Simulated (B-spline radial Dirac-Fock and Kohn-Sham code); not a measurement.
## Auger decay of the N7 hole in No⁷⁺

System: No⁷⁺ in the configuration 1s2 2s2 2p6 3s2 3p6 3d10 4s2 4p6 4d10 4f14 5s2 5p6 5d10 5f9 6s2 6p6.

Input file task.json (cfg lists n, l and occupation; rrms is the nuclear radius in fm):

```json
{"items": [{
  "Z": 102,
  "q": 7,
  "cfg": [[1, 0, 2], [2, 0, 2], [2, 1, 6], [3, 0, 2], [3, 1, 6], [3, 2, 10], [4, 0, 2], [4, 1, 6], [4, 2, 10], [4, 3, 14], [5, 0, 2], [5, 1, 6], [5, 2, 10], [5, 3, 9], [6, 0, 2], [6, 1, 6]],
  "A": 259,
  "rrms": 5.8989,
  "do": ["binding", "quiet", "decay"],
  "holes": ["K", "L1", "L2", "L3", "M1", "M2", "M3", "M4", "M5", "N1", "N2", "N3", "N4", "N5", "N6", "N7"]
}]}
```

Command: `python xray_run.py task.json out`

Method: a relativistic independent-particle model: LDA orbitals of the hole state, radiative multipoles to third order, Auger rates from the Coulomb interaction with a continuum orbital, Dirac-Fock energies. Computed with an atomic code on a B-spline grid. Kinetic energies are configuration averages from the vacuum level; the two-hole energies are estimated from single-hole states.

```
transition  kinetic energy (eV)  width (meV)  share (%)
   N7-O3O4                19.39         70.1        8.9
   N7-O3O5                37.97          131       16.5
   N7-O2O7                78.62         55.1        7.0
   N7-O3P1                135.1         4.30        0.5
   N7-O4O5                169.6         11.9        1.5
   N7-O3O6                186.6         12.5        1.6
   N7-O5O5                186.8         7.23        0.9
   N7-O3O7                189.8         97.2       12.3
   N7-O4O7                323.0         86.0       10.9
   N7-O5O6                337.0         7.17        0.9
   N7-O5O7                340.6          113       14.3
   N7-O7P1                436.9         11.8        1.5
   N7-O7P2                470.2         10.9        1.4
   N7-O6O7                489.3         63.9        8.1
   N7-O7O7                492.3         67.1        8.5
   N7-O7P3                495.6         17.8        2.3
```

The listed channels hold 97 % of the non-radiative rate. Summed by principal shells, of 0.790 eV in all: NOO 91.9 %, NOP 8.1 %.
